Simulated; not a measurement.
C2H6SSi can be A, `C=C([SiH3])S`, or B, `C1CS[SiH2]1`.

Gas-phase electronic energies from the program, PBE0-D4/def2-TZVP geometries. CBS: MP2 limit from def2 TZ/QZ plus the TZ coupled-cluster correction, frozen cores. DFT in def2-TZVPP. Each species was taken in one conformer, which may not be the lowest.

Which is lower in electronic energy at CCSD(T)/CBS, and by how much? (Best estimate.)

The program gave: B, by 110.5 kJ/mol.

Give E(B) − E(A) in kJ/mol with CCSD(T)/def2-SVP, PBE0-D4, r2SCAN-D4, ωB97M-V, CCSD(T)/def2-TZVPP, PBE-D4, MP2/def2-TZVPP. (Estimate.)

Computed: CCSD(T)/def2-SVP -93.8, PBE0-D4 -123.7, r2SCAN-D4 -110.8, ωB97M-V -115.3, CCSD(T)/def2-TZVPP -106.4, PBE-D4 -111.5, MP2/def2-TZVPP -117.0. None reverses the order clearly.

Does the order hold for the free energy at 298.15 K (harmonic terms from PBE0-D4)? (An estimate is asked.)

Computed: Yes: G(B) − G(A) = -87.9 kJ/mol, for one conformer each.

Largest T1 diagnostic: 0.012.

From BLYP to BHLYP (50 % exact exchange), in def2-TZVPP and without D4, E(B) − E(A) moves by −23.1 kJ/mol. At CCSD(T), def2-SVP lies +16.7 kJ/mol from the extrapolated value and def2-TZVPP +4.1 kJ/mol.

Wall-clock times of runs on species here (10 atoms): PBE-D4/def2-TZVPP single point (2 runs), 3.5 to 4 s each; PBE0-D4/def2-TZVP vibrational analysis (2 runs), 2.9 to 3.6 min each. They ran on 2 threads of Arm Neoverse V1 or Arm Neoverse V2. The hosts were shared with other jobs. The program was a development build.
